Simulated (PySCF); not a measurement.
Excitation energy of Es(2+) by level of theory

Es(2+) [Rn] 5f11 (high-spin determinant) → Es(2+) [Rn] 5f10 7s1 (high-spin determinant), as a difference of total energies. All numbers are calculated (PySCF 2.14, scalar relativity by spin-free X2C-1e, in cc-pVDZ-X2C). Correlated levels: valence: [Xe] 4f14 5d10 frozen. The calculations carry no spin-orbit coupling.

```json
{"method": "UHF", "excitation energy (eV)": "1.471"}
{"method": "MP2 (valence)", "excitation energy (eV)": "3.665"}
{"method": "SCS-MP2 (valence)", "excitation energy (eV)": "3.655"}
{"method": "CCSD (valence)", "excitation energy (eV)": "3.038"}
{"method": "CCSD(T) (valence)", "excitation energy (eV)": "3.126"}
```

Problem. How much does correlation contribute at CCSD(T) (valence)?

Solution. 3.126 − (1.471) = 1.655 eV, measured against UHF.

A first-order spin-orbit estimate (lowest level to lowest level, LS coupling) adds -0.098 eV.

The basis was made for the ground configuration and has no added diffuse functions, so the excitation energy can come out too high.

One determinant can mix LS terms or lose the atom's symmetry, so its energy needn't be that of a pure term.
